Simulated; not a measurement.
Reactions of C₂H₉AlOSi (`CO[SiH2][AlH][CH3]`).

Isolated molecules relaxed with PBE0-D4/def2-TZVP; ΔE leaves out vibrations. CBS: MP2 limit from def2 TZ/QZ plus the TZ coupled-cluster correction, frozen cores. This one scheme is used for every species. DFT in def2-TZVPP. For Ge, Se outer-core shells are correlated without core-valence functions, which leaves a few kJ/mol of doubt a bond. Scalar relativity is left out up to krypton. One conformer a species, not always the lowest. Close contacts that the SMILES don't draw, and that count in the energies: F···Al 2.06 Å in `[CH3][AlH][SiH2]CF`; H···Al 1.94 Å in `B[Se][AlH][CH3]`.

| reaction | MP2/CBS(def2) (kcal/mol) | HF/CBS(def2) (kcal/mol) | r2SCAN-D4 (kcal/mol) | PBE-D4 (kcal/mol) | CCSD(T)/CBS(def2) (kcal/mol) |
| --- | --- | --- | --- | --- | --- |
| `CO[SiH2][AlH][CH3]` + `C[SiH2]N` → `[CH3][AlH][NH][SiH2]C` + `CO[SiH3]` | -31.3 | -31.9 | -28.2 | -24.0 | -29.1 |
| `CO[SiH2][AlH][CH3]` + `N[SiH2]F` → `CO[SiH2]N[SiH2]F` + `[CH3][AlH2]` | -21.2 | -23.4 | -17.8 | -13.8 | -19.2 |
| `CO[SiH2][AlH][CH3]` + H–F → `CO[SiH2]F` + `[CH3][AlH2]` | -40.2 | -47.9 | -38.7 | -32.9 | -38.5 |
| `CO[SiH2][AlH][CH3]` + `[SiH3]S` → `[CH3][AlH][S][SiH3]` + `CO[SiH3]` | -37.0 | -35.5 | -33.4 | -29.8 | -33.9 |
| `CO[SiH2][AlH][CH3]` + fluoromethane → `[CH3][AlH][SiH2]CF` + CH₃OH | 18.2 | 24.4 | 16.4 | 15.3 | 17.3 |
| `CO[SiH2][AlH][CH3]` + `S[SiH2]Cl` → `CO[SiH2]S[SiH2]Cl` + `[CH3][AlH2]` | -23.0 | -19.3 | -19.0 | -16.5 | -19.7 |
| `CO[SiH2][AlH][CH3]` + `CCCl` → `CC(C)Cl` + `CO[SiH2][AlH2]` | 6.9 | 5.4 | 8.2 | 8.2 | 6.8 |
| `CO[SiH2][AlH][CH3]` + `B[SeH]` → `B[Se][AlH][CH3]` + `CO[SiH3]` | -37.3 | -29.4 | -33.1 | -29.9 | -33.7 |
| `CO[SiH2][AlH][CH3]` + `[SiH3][O][GeH3]` → `CO[SiH2]O[SiH3]` + `[CH3][AlH][GeH3]` | -33.5 | -33.0 | -32.1 | -29.5 | -32.6 |
| `CO[SiH2][AlH][CH3]` + `[NH2][AlH2]` → `[CH3][AlH][NH][AlH2]` + `CO[SiH3]` | -28.8 | -29.5 | -25.6 | -21.4 | -26.5 |

Largest T1 diagnostic: 0.014, for `B[Se][AlH][CH3]`.

Wall times of runs on species here (2 to 15 atoms): PBE-D4/def2-TZVPP single point (26 runs), 0.2 to 10 s each on 2 to 4 threads, plus one NVIDIA H100 GPU for 2 of the runs; PBE0-D4/def2-TZVP vibrational analysis (21 runs), 1.2 s to 3.6 min each on 2 to 4 threads. They ran on various AMD EPYC, Arm Neoverse and Intel Xeon processors (where recorded). Some hosts and some GPUs were shared, and the program was a development build.
